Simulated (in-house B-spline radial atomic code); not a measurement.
# Removing one electron from Cf LXXXI (Cf80+)

Closed shell [Ne] 3s2 3p6. Computed with a B-spline radial code for spherical atoms: Koopmans values of Dirac-Hartree-Fock plus a diagonal self-energy, in second order or with its direct term screened (direct RPA, with the hole-particle interaction, or full time-dependent Hartree-Fock), linearised in energy; no-pair Dirac-Coulomb Hamiltonian, finite nucleus. Shifts add to the Koopmans value (the ΔSCF shift is orbital relaxation alone); the final value takes TDHF screening with Breit and QED.

Command:
```bash
python run_mb.py task.json out
```
Settings (nuclear radius in fm, box in bohr, cutoff in hartree):
```
basis_form          2
Z                   98
core_configuration  [Ne] 3s2 3p6
rms_radius          5.84348
mass_number         251
speed_of_light      137.036
box_radius          1.838
lmax                7
intervals           55
virtual_cutoff      38416.0
```

Cost of the run: 7.8 s on 1 thread of Arm Neoverse V1, with other jobs on the host.

Energies in eV:

```
subshell  Koopmans  ΔSCF shift  second order  direct RPA  hole-particle  TDHF  Breit + QED  final
   3p3/2  11314.06      -1.110             ?           ?              ?     ?            ?      ?
```

(1) What does the self-energy do to 3p3/2?

Results:

(1) It shifts the removal energy by 2.192 eV in second order, 1.750 with direct RPA, 2.001 with the hole-particle term and 2.086 with TDHF screening (quasi-particle weight 0.998); Breit and QED add -17.545 eV. The final value is 11298.60 eV, against 11300 ± 150 eV (NIST, tabulated theory).
